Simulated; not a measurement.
Calculation: the program with frozen-core CCSDT(Q)/6-31g // PBE0-D3(BJ)/def2-TZVP.

Input:
```yaml
crystal:
  periodic: [false, false, false]
  atoms:
    - { symbol: C, position_ang: [2.522697, -0.108193, -0.166093] }
    - { symbol: C, position_ang: [1.318762, -0.097458, -0.18619] }
    - { symbol: C, position_ang: [-0.067645, -0.067653, -0.167001] }
    - { symbol: C, position_ang: [-1.222694, -0.275328, -0.716022] }
    - { symbol: C, position_ang: [-1.276195, 0.291709, 0.659885] }
    - { symbol: H, position_ang: [3.586778, -0.121616, -0.157826] }
    - { symbol: H, position_ang: [-1.787572, -0.616455, -1.566658] }
    - { symbol: H, position_ang: [-1.523689, 1.343687, 0.801746] }
    - { symbol: H, position_ang: [-1.550444, -0.348693, 1.49816] }
basis:
  gaussian: { orbitals: "6-31g" }
correlation:
  method: ccsdt_q
```

Output:

```
Functional definition: HF
1251 factors; integrals over basis functions are off by at most 1.2e-7 eV
mean field evaluation 1: about -5207.0255 eV, gradient 2.2e1 eV
mean field evaluation 2: about -5207.0387 eV, gradient 2.2e1 eV
mean field evaluation 4: about -5208.7895 eV, gradient 1.7e0 eV
mean field evaluation 8: about -5208.7993 eV, gradient 6.1e-3 eV
mean field -5208.79927688 eV, -191.4198427745 hartree, gradient 9.4e-6 eV, S^2 0.000000; 0 other end points of the search recorded, 0 dependent functions left out; unrestricted orbitals would lower it
mean field evaluation 16: about -5208.7868 eV, gradient 2.7e0 eV
5 core orbitals not correlated
reference -5208.79927688 eV, -191.4198427745 hartree; 12, 12 occupied and 36, 36 virtual orbitals, 1251 factors
second order -12.14211333 eV of doubles, -0.00000000 eV of singles
cycle   1  -12.35254557 eV  change   -2.1e-1 eV  update   1.2e-1
cycle   2  -13.08411330 eV  change   -7.3e-1 eV  update   5.3e-2
cycle   3  -13.46998720 eV  change   -3.9e-1 eV  update   2.6e-2
cycle   4  -13.47409815 eV  change   -4.1e-3 eV  update   1.1e-2
cycle   5  -13.46842342 eV  change    5.7e-3 eV  update   5.6e-3
cycle   6  -13.47491055 eV  change   -6.5e-3 eV  update   1.8e-3
cycle   7  -13.47639787 eV  change   -1.5e-3 eV  update   9.3e-4
cycle   8  -13.47575487 eV  change    6.4e-4 eV  update   4.0e-4
cycle   9  -13.47549116 eV  change    2.6e-4 eV  update   2.1e-4
cycle  10  -13.47557525 eV  change   -8.4e-5 eV  update   8.3e-5
cycle  11  -13.47547854 eV  change    9.7e-5 eV  update   3.5e-5
cycle  12  -13.47548258 eV  change   -4.0e-6 eV  update   1.6e-5
cycle  13  -13.47549756 eV  change   -1.5e-5 eV  update   5.9e-6
cycle  14  -13.47550190 eV  change   -4.3e-6 eV  update   2.6e-6
cycle  15  -13.47550481 eV  change   -2.9e-6 eV  update   1.2e-6
cycle  16  -13.47550583 eV  change   -1.0e-6 eV  update   3.8e-7
perturbative correction -0.05644818 eV, -0.0020744322 hartree
Total energy: -5222.33123089 eV, -191.9171329120 hartree
```
